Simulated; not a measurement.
The lanthanum ion La4+, configuration [Kr] 4d9.5 5s2 5p5 6p0.5 (fractional occupations, a model configuration).

All-electron calculation, Dirac Kohn-Sham, PBEsol, spin-unpolarised, spherical densities, point nucleus; open shells fill j = l - 1/2 first. Program: a radial shooting solver on a logarithmic mesh with Libxc functionals.

Energy parts (Ry):
part                       energy
total                 -16977.7643
kinetic                18170.4440
electron-nucleus      -41139.3037
Hartree                 6389.0075
exchange-correlation    -397.9121

Orbitals (lengths in bohr, moments of r in powers of bohr; <r^-3> diverges for s and p1/2):
| orbital | occ. | eigenvalue (Ry) | <r^-3> | <1/r> | <r^2> | <r^4> | small-component weight |
|---|---|---|---|---|---|---|---|
| 1s1/2 | 2 | -2848.059 | - | 62.00 | 0.0008542 | 1.920e-06 | 4.44e-02 |
| 2s1/2 | 2 | -456.2040 | - | 14.59 | 0.01357 | 0.0003180 | 9.61e-03 |
| 2p1/2 | 2 | -430.4890 | - | 14.57 | 0.009964 | 0.0002006 | 9.65e-03 |
| 2p3/2 | 4 | -400.1457 | 6678 | 13.25 | 0.01123 | 0.0002482 | 9.09e-03 |
| 3s1/2 | 2 | -100.2951 | - | 5.252 | 0.09290 | 0.01309 | 2.93e-03 |
| 3p1/2 | 2 | -89.45548 | - | 5.165 | 0.08772 | 0.01224 | 2.87e-03 |
| 3p3/2 | 4 | -83.53943 | 1336 | 4.836 | 0.09535 | 0.01438 | 2.71e-03 |
| 3d3/2 | 4 | -64.54672 | 218.1 | 4.701 | 0.07843 | 0.01112 | 2.59e-03 |
| 3d5/2 | 6 | -63.28013 | 199.0 | 4.617 | 0.08060 | 0.01170 | 2.55e-03 |
| 4s1/2 | 2 | -22.89626 | - | 2.180 | 0.4801 | 0.3347 | 9.03e-04 |
| 4p1/2 | 2 | -18.89759 | - | 2.078 | 0.5133 | 0.3932 | 8.40e-04 |
| 4p3/2 | 4 | -17.62330 | 288.8 | 1.971 | 0.5544 | 0.4584 | 7.90e-04 |
| 4d3/2 | 4 | -11.05483 | 39.23 | 1.758 | 0.6596 | 0.7016 | 6.52e-04 |
| 4d5/2 | 5.5 | -10.83126 | 35.51 | 1.732 | 0.6757 | 0.7361 | 6.39e-04 |
| 5s1/2 | 2 | -5.76830 | - | 0.8958 | 2.482 | 8.771 | 2.23e-04 |
| 5p1/2 | 2 | -4.59615 | - | 0.8115 | 2.978 | 12.85 | 1.89e-04 |
| 5p3/2 | 3 | -4.37307 | 50.67 | 0.7769 | 3.201 | 14.82 | 1.77e-04 |
| 5d3/2 | 0 | -2.69413 | 5.216 | 0.6102 | 5.096 | 39.13 | 1.16e-04 |
| 5d5/2 | 0 | -2.66457 | 4.739 | 0.6034 | 5.199 | 40.69 | 1.14e-04 |
| 6s1/2 | 0 | -2.20570 | - | 0.4175 | 10.88 | 162.5 | 6.60e-05 |
| 6p1/2 | 0.5 | -1.84918 | - | 0.3734 | 13.54 | 252.0 | 5.49e-05 |
| 6p3/2 | 0 | -1.79494 | 12.43 | 0.3618 | 14.32 | 280.8 | 5.25e-05 |
| 7p1/2 | 0 | -1.01330 | - | 0.2227 | 40.25 | 2163 | 2.72e-05 |

The highest occupied level is 6p1/2 at -25.159 eV. The configuration is held as typed, so some empty levels lie below it. Summed over all electrons, <r^2> = 39.49 bohr^2, which gives a Langevin (diamagnetic) susceptibility term of -31.3 x 10^-6 cm^3/mol. The density falls to 0.001 e/bohr^3 at r = 3.92 bohr.

Cost: the run behind this needed 0.15 s of wall time on one thread (processor not recorded).
